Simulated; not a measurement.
`OB(O)CF` + H₂ → `CB(O)O` + H–F  (hydrogenolysis of a C–F bond)

Program: an electronic-structure code. Geometries: PBE0-D4/def2-TZVP. ΔE: electronic, gas phase. CBS: MP2 limit from def2 TZ/QZ plus the TZ coupled-cluster correction, frozen cores. This one scheme is used for every species. DFT in def2-TZVPP. B3LYP here is the variant with VWN-RPA as its local correlation; programs differ in this. One conformer a species, not always the lowest.

```tsv
level	ΔE (eV)
B3LYP-D4	-1.22
ωB97X-V	-1.23
B3LYP	-1.24
CCSD/def2-SVP	-1.24
HF/def2-TZVPP	-1.29
SCS-MP2/def2-TZVPP	-1.35
MP2/def2-QZVPP	-1.44
SCS-MP2/def2-QZVPP	-1.37
```

(1) What does CCSD(T)/CBS give? (An estimate is asked.)

Largest T1 diagnostic among the species: 0.012.

Results:

(1) Computed: -1.38 eV. The listed levels differ from it by 0.16, 0.15, 0.14, 0.14, 0.09, 0.03, -0.06, 0.01 eV.

At CCSD(T), def2-SVP lies +0.16 eV from the extrapolated value and def2-TZVPP +0.03 eV. In def2-TZVPP, CCSD(T) changes the Hartree–Fock value by −0.06 eV (the triples alone add +0.02 eV) and MP2 changes it by −0.13 eV. From BLYP to BHLYP (50 % exact exchange), in def2-TZVPP and without D4, ΔE moves by −0.10 eV.

CCSD(T)/CBS has its own doubt, a few kJ/mol and more with outer-core shells, so smaller differences from it don't rank the levels.

Wall times of runs on species here (2 to 9 atoms): CCSD(T)/def2-QZVPP single point (3 runs), 0.15 to 10 s each on 2 threads, plus one NVIDIA H100 GPU for one of the runs; PBE0-D4/def2-TZVP vibrational analysis (4 runs), 0.15 s to 3.3 min each on 2 threads. The processor was Arm Neoverse V1 (where recorded). Some hosts and some GPUs were shared, and the program was a development build.
